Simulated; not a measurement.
Results of a calculation; reference values are marked as such.
Ca3+, 17 electrons, occupied as [Ne] 3s2 3p5 (the NIST ground configuration). Code: a radial shooting solver on a logarithmic mesh with Libxc functionals. Model: Dirac Kohn-Sham, PBE, spin-unpolarised, spherical densities, finite nucleus; open shells are shared between the two j in proportion to 2j + 1; Fermi nuclear charge, rms radius 3.4776 fm.

Unscreened Slater integrals over Kohn-Sham orbitals (hartree). Large and small components are both included.

integral,value
"F0(3p3/2,3p3/2)",0.74700
"F2(3p3/2,3p3/2)",0.37813
"F0(3p3/2,3p1/2)",0.74901
"G2(3p3/2,3p1/2)",0.37898
"F0(3p3/2,3s1/2)",0.77263
"G1(3p3/2,3s1/2)",0.51565
"F0(3p3/2,2p3/2)",1.0123
"F2(3p3/2,2p3/2)",0.19353
"G0(3p3/2,2p3/2)",0.076996
"G2(3p3/2,2p3/2)",0.079040
"F0(3p1/2,3p1/2)",0.75103
"F0(3p1/2,3s1/2)",0.77484
"G1(3p1/2,3s1/2)",0.51724
"F0(3p1/2,2p3/2)",1.0173
"G2(3p1/2,2p3/2)",0.079119
"F0(3s1/2,3s1/2)",0.80132
"F0(3s1/2,2p3/2)",1.0628
"G1(3s1/2,2p3/2)",0.085908
"F0(2p3/2,2p3/2)",2.7887
"F2(2p3/2,2p3/2)",1.3038

Run time: the run behind this needed 0.08 s (wall time) on one thread (processor not recorded).
